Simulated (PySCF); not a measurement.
CH₂Li₂. Atoms are numbered in the order given.

```xyz
5

C      0.0000     0.0000    -0.3338
H      0.0000     0.8865    -0.9947
H      0.0000    -0.8865    -0.9947
Li    -1.6603     0.0000     0.6653
Li     1.6603     0.0000     0.6653
```

The structure is a stationary point at r2SCAN-D4/def2-TZVPD.

Level of theory: B3LYP/def2-TZVPD in PySCF.

ESP charges are fitted to the potential on shells at 1.4 to 2.0 van der Waals radii. Atomic charges (e):

```tsv
atom	meta-Löwdin	IAO	ESP fit
C1	-1.23	-1.42	-2.08
H2	0.06	0.09	0.33
H3	0.06	0.09	0.33
Li4	0.56	0.62	0.70
Li5	0.56	0.62	0.70
```
